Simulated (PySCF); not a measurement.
Family: boranes of cluster implantation. Isolated molecules, 0 K electronic values unless said otherwise. Each species was relaxed from one start; no search for lower structures was made at this level.

The HOMO from two functionals at the same geometries (B3LYP-D3(BJ)/def2-SVP), both in PySCF: PBE-D3(BJ)/def2-SVP and B3LYP-D3(BJ)/def2-SVP. B3LYP has the VWN-RPA correlation part, as in Gaussian. 

```
species                 PBE-D3(BJ)/def2-SVP (eV)
----------------------  ------------------------
diborane(6), B2H6                          -7.73
decaborane(14), B10H14                     -7.57
ortho-carborane                            -7.75
```

Q: What does B3LYP-D3(BJ)/def2-SVP give for each?

A: 
- diborane(6), B2H6: -8.97
- decaborane(14), B10H14: -8.33
- ortho-carborane: -8.74
Over these rows, drawn at random from the members with no instability flagged (it was tested for open shells, ions and some series alone), PBE minus B3LYP-D3(BJ): mean +0.99 eV, from +0.76 eV to +1.24 eV.
